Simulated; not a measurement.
All-electron atom: C+ in [He] 2s2 2p1. All-electron calculation, non-relativistic Kohn-Sham, LDA (Slater exchange, Perdew-Wang correlation), spin-polarised, spherical densities, point nucleus; open shells are filled with parallel spins first. Program: a radial shooting solver on a logarithmic mesh with Libxc functionals.

Normalised radial functions P(r) = r R(r), r in bohr:

```
   r/bohr * 1s up, o 2p up (the largest magnitude, 1.72, reaches the edge; | marks zero, & curves that meet)
  0.02757 o                    *
  0.03951 o                          *
  0.05618 |o                                 *
  0.08053 |o                                          *
   0.1154 | o                                                *
   0.1654 |   o                                                  *
   0.2352 |      o                                             *
   0.3372 |          o                               *
   0.4833 |               o           *
   0.6872 |            *        o
    0.985 |   *                    o
    1.412 |*                      o
    2.024 *                 o
    2.877 *        o
    4.124 *  o
    5.911 *o
    8.405 &
    12.05 &
```

1s up: eigenvalue -285.84 eV, 0 radial nodes, <r> = 0.273 bohr, 90 % of the charge inside 0.490 bohr. 2p up: eigenvalue -17.822 eV, 0 radial nodes, <r> = 1.48 bohr, 90 % of the charge inside 2.47 bohr.

Cost: the calculation behind this took 0.12 s of wall time on one thread (processor not recorded).
